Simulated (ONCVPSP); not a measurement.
## Plane-wave convergence, ONCV potential for thulium

ONCVPSP 4.0.1 input, shortened (lines: element, Z, core and valence counts, functional; n l f; lmax; l rc ep ncon nbas qcut; lloc lpopt rc5 dvloc0; l nproj debl; icmod fcfact rcfact), PBE, scalar-relativistic:

```
  Tm 69.00    8    5        4      upf
    1    0    2.00
    2    0    2.00
    2    1    6.00
    3    0    2.00
    3    1    6.00
    3    2   10.00
    4    0    2.00
    4    1    6.00
    4    2   10.00
    4    3   13.00
    5    0    2.00
    5    1    6.00
    6    0    1.00
    3
    0    2.35    0.00    4    9    5.10
    1    1.85    0.00    4    8    7.50
    2    0.65    0.00    4    7   13.20
    3    1.20    0.00    4    8   17.10
    4    5    0.55    3.00
    0    2    1.50
    1    2    2.50
    2    1    1.50
    3    2    1.00
    3    3.50    1.65
```

For each optimised wave give the share of its norm inside rc, the residual kinetic energy above qcut (Ha) and the cutoffs (Ha) for errors of 10, 1, 0.1 and 0.01 mHa per electron.

```tsv
wave	norm inside rc	residual KE	10 mHa	1 mHa	0.1 mHa	0.01 mHa
5s	0.986	1.1e-06	3.5	5.0	9.0	11.1
6s	0.133	6.1e-06	2.9	6.3	10.2	12.4
5p	0.794	6.2e-07	8.8	17.6	21.8	24.9
p projector 2	0.077	2.4e-06	6.9	18.0	22.6	26.1
4d	0.683	6.3e-02	171.9	368.8	427.4	572.5
4f	0.842	1.3e-05	97.5	112.1	124.7	235.8
f projector 2	0.040	2.1e-08	79.9	98.5	112.8	124.7
```

The occupied waves need 369 Ha and 427 Ha for 1 and 0.1 mHa. Note: ghosts flagged at negative energy: s at -873.9 eV, p at -458.5 eV; GHOST(+) flagged for s at 20.4 eV. A true bound ghost makes a file unfit for plane-wave use. Tests left out (the all-electron energies of this program are off by 10 to 40 meV for near-neutral 4f atoms).

Time and hardware: the ONCVPSP run behind this took 20 s of wall time on one thread (processor not recorded).
